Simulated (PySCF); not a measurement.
Stepwise substitution at one centre (Ge Cl-OCH3). All species are isolated molecules in the gas phase. One relaxed conformer stands for each flexible species; it need not be the lowest. Strings in code marks are SMILES.

The T1 excitation (TDA) from two functionals at the same geometries (PBE0-D3(BJ)/def2-SVP), both in PySCF: PBE-D3(BJ)/def2-TZVP and B3LYP-D3(BJ)/def2-TZVP. B3LYP has the VWN-RPA correlation part, as in Gaussian. Excitations are Tamm–Dancoff values on a coarser integration grid. The basis has no diffuse functions, so Rydberg states are missing or too high.

| species | B3LYP-D3(BJ)/def2-TZVP (eV) |
|---|---|
| 1 of 4 Cl replaced by OCH3 (`[Cl][Ge]([Cl])([O]C)[Cl]`) | 5.24 |
| 2 of 4 Cl replaced by OCH3 | 5.59 |
| 3 of 4 Cl replaced by OCH3 | 6.02 |

What does PBE-D3(BJ)/def2-TZVP give for each?


- 1 of 4 Cl replaced by OCH3 (`[Cl][Ge]([Cl])([O]C)[Cl]`): 4.46
- 2 of 4 Cl replaced by OCH3: 4.81
- 3 of 4 Cl replaced by OCH3: 5.26
Over these rows, drawn at random from the members with no instability flagged (it was tested for open shells, ions and some series alone), PBE minus B3LYP-D3(BJ): mean -0.77 eV, from -0.78 eV to -0.76 eV.
